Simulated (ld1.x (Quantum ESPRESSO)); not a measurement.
PBE PAW dataset for silver, scalar-relativistic all-electron reference.

```
Element                 : silver (Ag)
Generator               : ld1.x (Quantum ESPRESSO) 7.5
Type                    : PAW
Functional              : PBE
Relativity              : scalar-relativistic
Frozen core             : [Kr]
Valence charge          : 11
Reference configuration : 4d10 5s0 5p1
Partial waves           : 5s (bound, empty): rcut 2.10, rcutus 2.25 bohr; 5s channel at 4 Ry: rcut 2.10, rcutus 2.25 bohr; 5p (bound): rcut 2.30, rcutus 3.10 bohr; 5p channel at 0.5 Ry: rcut 2.30, rcutus 3.10 bohr; 4d (bound): rcut 0.90, rcutus 1.20 bohr; 4d channel at -0.35 Ry: rcut 0.90, rcutus 1.20 bohr
Local potential         : all-electron potential smoothed inside 0.90 bohr (lloc = -1)
Core correction         : a·sin(br)/r model core, default radius (ld1.x builds one for every PAW set, though the input has nlcc=.false.)
Augmentation charge     : PSQ, inside the norm-conserving radii
```

Question: Does the generator finish with these settings?

Answer: Yes, a potential is produced and its reference levels are reproduced.

Question: Estimate the cutoffs (Ry, on a coarse ladder) from which the occupation-weighted sum of valence levels, in a spherical-Bessel basis at the reference potential, stays within 10 and 1 mRy of its value at 400 Ry.

Answer: 80 Ry and 140 Ry.

Question: Does the potential have ghost states?

Answer: Ghost states, extra bound levels that the all-electron valence spectrum of the same l lacks: p at -1186.3 eV, s at -310.3 eV. A true bound ghost makes a file unfit for plane-wave use.

Question: Is the overlap operator S = 1 + Σ q|β⟩⟨β| positive definite (Bessel basis up to 400 Ry)?

Answer: Yes: its lowest eigenvalue is 0.07 (p channel).

Question: Which valence shell sets the plane-wave cutoff?

Answer: 4d: its level needs 80 Ry to come within 1 mRy, against 6 Ry for 5p.

Its largest configuration-test error is -35 meV (4d9 5s2 5p0). Test run stopped at test 5 of 7 (negative rho), 1 before it not solved. Not counted: 4d9 5s0 5p0 (pseudo-atom not self-consistent, printed error -1.6 eV).

Timing: the calculation behind this took 4.3 s (wall time) on one thread (processor not recorded).
